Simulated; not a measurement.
Kinetic energies: the exact non-interacting value of the Kohn-Sham orbitals and orbital-free approximations, in hartree. Species: Li [He] 2s1; Am34+ [Kr] 4d10 4f14 5s1; K4+ [Ne] 3s2 3p3; Kr3+ [Ar] 3d10 4s2 4p3. Calculated with a radial shooting solver on a logarithmic mesh with Libxc functionals: non-relativistic Kohn-Sham, r2SCAN, spin-polarised, spherical densities, point nucleus; meta-GGA in the generalised Kohn-Sham scheme. Every spin shell is full or empty, so the densities are truly spherical. Functionals are evaluated on that one density, not self-consistently.

| functional | Li | Am34+ | K4+ | Kr3+ |
|---|---|---|---|---|
| exact | 7.43996 | 27161.2 | 594.137 | 2749.62 |
| Thomas-Fermi | 6.6897 | 25962 | 552.45 | 2588.2 |
| TF + vW/9 | 7.4947 | 26995 | 590.96 | 2730.1 |
| LC94 | 7.4770 | 27180 | 595.15 | 2751.0 |
| APBEK | 7.4729 | 27185 | 595.85 | 2753.1 |
| Perdew 92 | 7.4963 | 26997 | 591.04 | 2730.4 |
| LKT | 11.751 | 31358 | 767.33 | 3351.1 |
| PG1 | 11.194 | 30441 | 733.99 | 3225.1 |
| DePristo-Kress | 7.4353 | 27119 | 594.65 | 2747.8 |
| Ernzerhof | 7.7073 | 27054 | 594.46 | 2739.7 |

Cost: 4 timed runs behind this took 0.18 to 0.33 s of wall time each, on one thread of Arm Neoverse N1. The hosts were shared with other jobs.
